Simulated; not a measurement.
Basis sets compared for NiBr2(pzH)2 (C6H8Br2N4Ni). The state is a triplet with charge 0. Geometry PBE-D4/def2-SVP. The program on 2 threads of AMD EPYC 7R13 on a shared host and a share (18 GiB) of an NVIDIA H100 80GB HBM3; times are rough, and most runs start from earlier orbitals.

```
atom   x (Å)   y (Å)   z (Å)
 Br1  -3.249  -0.425  -0.464
 Br2  -0.163  -2.410   2.263
  C3   0.288   1.273   1.948
  C4   0.220   2.681   2.017
  C5  -0.909   3.026   1.267
  C6   0.036  -1.004  -2.119
  C7   1.187  -1.512  -2.758
  C8   1.862  -2.234  -1.768
  N9  -0.729   0.802   1.202
 N10  -1.436   1.871   0.797
 N11   0.022  -1.389  -0.829
 N12   1.129  -2.126  -0.635
Ni13  -1.227  -1.019   0.647
 H14   0.994   0.566   2.398
 H15   0.895   3.359   2.548
 H16  -1.368   3.995   1.042
 H17  -2.281   1.660   0.230
 H18  -0.791  -0.398  -2.506
 H19   1.487  -1.381  -3.803
 H20   2.793  -2.811  -1.792
 H21   1.241  -2.524   0.319
```

Single mean-field runs in def2-TZVP are fitted with def2-universal-jkfit. Another isomer (triplet) lies 0.30 eV lower at PBE-D4/def2-SVP; other spin states weren't run for this one.

Binding counts from free atoms (Br doublet, C triplet, N quartet, Ni triplet, H doublet) in the same basis, without a counterpoise term.

```json
{"level": "PBE-D4/def2-SVP", "functions": "275", "energy (Eh)": "-7106.5630", "HOMO (eV)": "-5.01", "LUMO (eV)": "-3.95", "binding per atom (eV)": "4.66", "wall time": "3 s"}
{"level": "PBE0-D4/def2-SVP", "functions": "275", "energy (Eh)": "-7106.7675", "HOMO (eV)": "-6.87", "LUMO (eV)": "-2.02", "binding per atom (eV)": "4.51", "wall time": "4.2 s"}
```

(1) Estimate the rows for PBE-D4/def2-TZVP (with forces), PBE0-D4/def2-TZVP.

Results:

(1) 
| level | functions | energy (Eh) | HOMO (eV) | LUMO (eV) | binding per atom (eV) | wall time |
| --- | --- | --- | --- | --- | --- | --- |
| PBE-D4/def2-TZVP (with forces) | 499 | -7107.8914 | -5.35 | -4.32 | 4.55 | 5.5 s |
| PBE0-D4/def2-TZVP | 499 | -7108.0820 | -7.07 | -2.30 | 4.41 | 4.9 s |
